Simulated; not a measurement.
All-electron atom: Pa3+ in [Rn] 5f1.75 6f0.25 (fractional occupations, a model configuration). Method: Dirac Kohn-Sham, PW91, spin-unpolarised, spherical densities, point nucleus; open shells fill j = l - 1/2 first; computed with a radial shooting solver on a logarithmic mesh with Libxc functionals.

Normalised radial functions P(r) = r R(r) (large component), r in bohr:

r,6p1/2,6d3/2
0.001481,0.0146,0.0001
0.001738,0.0170,0.0001
0.002039,0.0199,0.0001
0.002412,0.0235,0.0002
0.002831,0.0277,0.0002
0.003349,0.0330,0.0003
0.00393,0.0390,0.0005
0.004649,0.0466,0.0007
0.005455,0.0551,0.0010
0.006402,0.0652,0.0015
0.007573,0.0774,0.0022
0.008887,0.0908,0.0032
0.01051,0.1063,0.0047
0.01234,0.1222,0.0068
0.01459,0.1391,0.0101
0.01713,0.1541,0.0144
0.0201,0.1660,0.0205
0.02377,0.1723,0.0292
0.0279,0.1690,0.0403
0.033,0.1517,0.0554
0.03873,0.1186,0.0731
0.04581,0.0646,0.0948
0.05376,-0.0039,0.1170
0.06309,-0.0829,0.1378
0.07463,-0.1640,0.1536
0.08758,-0.2212,0.1568
0.1036,-0.2375,0.1407
0.1216,-0.1942,0.1017
0.1438,-0.0828,0.0348
0.1688,0.0681,-0.0472
0.1981,0.2215,-0.1322
0.2343,0.3249,-0.2005
0.2749,0.3159,-0.2210
0.3252,0.1725,-0.1774
0.3817,-0.0601,-0.0733
0.4515,-0.3196,0.0789
0.5298,-0.4793,0.2252
0.6218,-0.4745,0.3266
0.7355,-0.2690,0.3434
0.8631,0.0676,0.2567
1.021,0.4588,0.0716
1.198,0.7573,-0.1570
1.417,0.9149,-0.4000
1.663,0.9000,-0.5877
1.952,0.7584,-0.6987
2.309,0.5422,-0.7171
2.71,0.3386,-0.6489
3.205,0.1748,-0.5179
3.761,0.0786,-0.3724
4.45,0.0274,-0.2270
5.222,0.0079,-0.1205
6.128,0.0018,-0.0535
7.249,0.0003,-0.0183
8.506,0.0000,-0.0052
10.06,0.0000,-0.0010
11.81,0.0000,-0.0001
13.97,0.0000,0.0000
16.39,0.0000,0.0000

6p1/2: eigenvalue -52.148 eV, 4 radial nodes at r = 0.0533, 0.158, 0.367, 0.838 bohr, <r> = 1.67 bohr, 90 % of the charge inside 2.38 bohr. 6d3/2 (empty): eigenvalue -23.485 eV, 3 radial nodes at r = 0.154, 0.415, 1.08 bohr, <r> = 2.53 bohr, 90 % of the charge inside 3.71 bohr.

Cost: the run behind this took 0.4 s of wall time on one thread (processor not recorded).
